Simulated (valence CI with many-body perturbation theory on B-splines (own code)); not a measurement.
Og112+: one-electron terms

Computed by valence CI with perturbative core correlation (CI+MBPT): four valence electrons over a frozen Dirac-Fock core [He], a basis of 11 s, 11 p, 9 d, 7 f, 5 g, 2 h, 1 i functions for each j, with the one-electron correlation potential Σ1 (screened to all orders), the two-electron term Σ2, the three-electron term Σ3, Breit, model QED; selected single and double excitations, second order for the rest (own B-spline code, finite nucleus).

No measured spectrum was set against this ion. As an estimate, large intervals hold to a few tenths of a per cent, small ones and those within an open d or f shell to about a per cent. Among the levels kept, up to 300 cm⁻¹ of a level comes from second order outside the variational space, and about a tenth of that is noise between levels of different J, which matters for small intervals. The start configuration was taken from a lighter ion of the sequence.

These are the spectroscopic orbitals of the CI (the correlating ones are not listed), shaped by the core and the other valence electrons. h is the expectation value of the core's Dirac-Fock operator, without the valence repulsion; Σ1 is computed up to l = 3 at one energy for each symmetry, that of its lowest orbital but kept below the first core excitation, so for empty shells it is not the orbital's own correlation shift; Breit and QED include the response of the core.

```
Orbital  h (hartree)  Σ1 (cm⁻¹)  Breit (cm⁻¹)  QED (cm⁻¹)  ⟨r⟩ (bohr)
  2s1/2      -2361.7      -3213        756222     1108303     0.03530
  3s1/2      -973.74       -918        196015      302524     0.08857
  4s1/2      -518.87       -364         73201      118444      0.1687
  5s1/2      -320.02       -178         35250       57570      0.2752
  2p1/2      -2357.8     -14286       1621676      341393     0.02666
  3p1/2      -973.24      -3588        382347       68004     0.08024
  4p1/2      -518.75      -1381        133223       25233      0.1605
  5p1/2      -319.98       -666         63356       12028      0.2673
  2p3/2      -1767.3      -2267        226388      211067     0.04033
  3p3/2      -797.67       -622         71790       56205      0.1008
  4p3/2      -446.73       -254         51550       22689      0.1883
  5p3/2      -284.03       -127         26161       11322      0.3024
  3d3/2      -796.66       -231          8896        6879     0.08379
  4d3/2      -446.29       -109          5060        4465      0.1716
  5d3/2      -283.81      -57.7          2229        2589      0.2859
  3d5/2       -762.7       -138          2238       17087     0.08946
  4d5/2      -431.74      -63.6          1306        8437      0.1786
  5d5/2      -276.34      -33.7           690        4573      0.2944
  4f5/2      -431.66      -13.5          45.1       -1488      0.1525
  5f5/2      -276.31       -8.0          38.1        -658      0.2685
  4f7/2      -425.03      -11.1          13.3        1651      0.1562
  5f7/2      -272.88       -6.4          11.4         940      0.2728
  5g7/2      -272.87                      0.2        -538      0.2375
  5g9/2      -270.89                      0.1         429      0.2403
```

Among the shells of the start configuration 2s2 2p2, Σ1 is largest in size for 2p1/2, where it is 0.0028 % of h.

Lowest root of each symmetry, sizes in configuration state functions:

| J | Parity | Roots | Reference | Variational | Second order | Change by selected CI (cm⁻¹) | Change by second order (cm⁻¹) |
| --- | --- | --- | --- | --- | --- | --- | --- |
| 0 | even | 9 | 38 | 14255 | 18552 | -107765 | -1 |
| 1 | even | 16 | 84 | 39998 | 84039 | -64611 | -16 |
| 2 | even | 17 | 98 | 39999 | 172145 | -64933 | -89 |
| 3 | even | 6 | 74 | 39993 | 167291 | -61827 | -18 |
| 4 | even | 2 | 44 | 17057 | 32986 | -57099 | -4 |
| 5 | even | 1 | 21 | 9345 | 49518 | -55692 | -3 |
| 0 | odd | 7 | 30 | 14070 | 8878 | -52722 | -2 |
| 1 | odd | 18 | 79 | 39999 | 84136 | -85924 | -14 |
| 2 | odd | 17 | 89 | 40000 | 158136 | -75337 | -81 |
| 3 | odd | 7 | 67 | 39998 | 130203 | -44757 | -58 |
| 4 | odd | 2 | 39 | 16782 | 66337 | -56719 | -5 |
| 5 | odd | 1 | 17 | 9533 | 18524 | -56497 | -3 |

Run time: the run behind this took 2.8 min on one thread of Arm Neoverse V1. The host was shared, so the time is rough.
